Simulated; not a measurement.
Reactions of C2H10N2Si, SMILES `CN[SiH2]CN`.

Calculated with an electronic-structure code (gas phase, PBE0-D4/def2-TZVP geometries, no zero-point term in ΔE). CBS: MP2 limit from def2 TZ/QZ plus the TZ coupled-cluster correction, frozen cores. This one scheme is used for every species. DFT in def2-TZVPP. def2 core potentials past Kr. For Hf outer-core shells are correlated without core-valence functions, which leaves a few kJ/mol of doubt a bond. Scalar relativity is left out up to krypton. Each species was taken in one conformer, which may not be the lowest.

```tsv
reaction	PBE-D4 (kcal/mol)
`CN[SiH2]CN` + `[NH2][AlH2]` → `NC[SiH2][NH][AlH2]` + CH₃NH₂	-1.1
`CN[SiH2]CN` + H–F → `NC[SiH2]F` + CH₃NH₂	-19.3
`CN[SiH2]CN` + `[CH3][Al]([F])[SH]` → `C[S][Al]([CH3])[F]` + `NC[SiH2]N`	-5.0
`CN[SiH2]CN` + `[F][ZnH]` → `N[CH2][Zn][F]` + `CN[SiH3]`	5.4
`CN[SiH2]CN` + `[OH][Hf]([Cl])([Cl])[Cl]` → `C[O][Hf]([Cl])([Cl])[Cl]` + `NC[SiH2]N`	-0.8
`CN[SiH2]CN` + `C#C` → `C#C[SiH2]CN` + CH₃NH₂	0.5
`CN[SiH2]CN` + `CBS` → `CBSCN` + `CN[SiH3]`	3.6
```

(1) Give the CCSD(T)/CBS values in the same order. (Best estimate.)

Largest T1 diagnostic: 0.018, for `[F][ZnH]`.

Answers

(1) The calculation gave: -1.6, -20.0, -5.0, 5.5, -0.4, 1.9, 5.4 kcal/mol.

Wall times of runs on species here (2 to 15 atoms): PBE-D4/def2-TZVPP single point (18 runs), 0.2 to 10 s each; PBE0-D4/def2-TZVP vibrational analysis (11 runs), 1.2 s to 2.8 min each. They ran on 2 to 4 threads of various AMD EPYC, Arm Neoverse and Intel Xeon processors (where recorded). Some hosts were shared, and the program was a development build.
